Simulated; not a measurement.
Reactions of CH7AlClNSi (`C[SiH](N)[AlH][Cl]`).

Calculated with an electronic-structure code (gas phase, PBE0-D4/def2-TZVP geometries, no zero-point term in ΔE). CCSD(T)/CBS adds triple-zeta CCSD(T) − MP2 to the extrapolated MP2 energy (def2 sets, frozen cores). This one scheme is used for every species. DFT in def2-TZVPP. Scalar relativity is left out up to krypton. One conformer a species, not always the lowest. Close contacts that the SMILES don't draw, and that count in the energies: H···Al 1.99 Å in `B[NH][AlH][Cl]`.

```tsv
reaction	HF/CBS(def2) (kcal/mol)	ωB97X-V (kcal/mol)
`C[SiH](N)[AlH][Cl]` + CH₃NH₂ → `C[NH][AlH][Cl]` + `C[SiH2]N`	-27.6	-24.6
`C[SiH](N)[AlH][Cl]` + `N#CN` → `C[SiH](N)NC#N` + `[AlH2][Cl]`	-24.5	-20.6
`C[SiH](N)[AlH][Cl]` + `O[SiH3]` → `C[SiH](N)O[SiH3]` + `[AlH2][Cl]`	-39.7	-33.2
`C[SiH](N)[AlH][Cl]` + `BN` → `B[NH][AlH][Cl]` + `C[SiH2]N`	-19.2	-18.4
`C[SiH](N)[AlH][Cl]` + CH₃SH → `C[S][AlH][Cl]` + `C[SiH2]N`	-29.4	-27.0
`C[SiH](N)[AlH][Cl]` + `N[SiH3]` → `[SiH3][NH][AlH][Cl]` + `C[SiH2]N`	-30.1	-26.5
`C[SiH](N)[AlH][Cl]` + H₂O → `C[SiH](N)O` + `[AlH2][Cl]`	-34.2	-28.2
`C[SiH](N)[AlH][Cl]` + `[NH2][ZnH]` → `[NH2][Zn][AlH][Cl]` + `C[SiH2]N`	-13.5	-9.5
```

(1) Give the CCSD(T)/CBS values in the same order. (Estimate.)

Largest T1 diagnostic: 0.016, for `[NH2][ZnH]`.

Answers

(1) Computed: -25.3, -21.1, -33.4, -19.7, -28.1, -27.4, -27.5, -10.6 kcal/mol.

Wall times of runs on species here (3 to 14 atoms): PBE0-D4/def2-TZVPP single point (19 runs), 0.2 to 6.5 s each on 2 to 4 threads, plus one NVIDIA H100 GPU for one of the runs; PBE0-D4/def2-TZVP vibrational analysis (16 runs), 0.8 s to 4.2 min each on 2 to 4 threads. They ran on various AMD EPYC, Arm Neoverse and Intel Xeon processors (where recorded). Some hosts and some GPUs were shared, and the program was a development build.
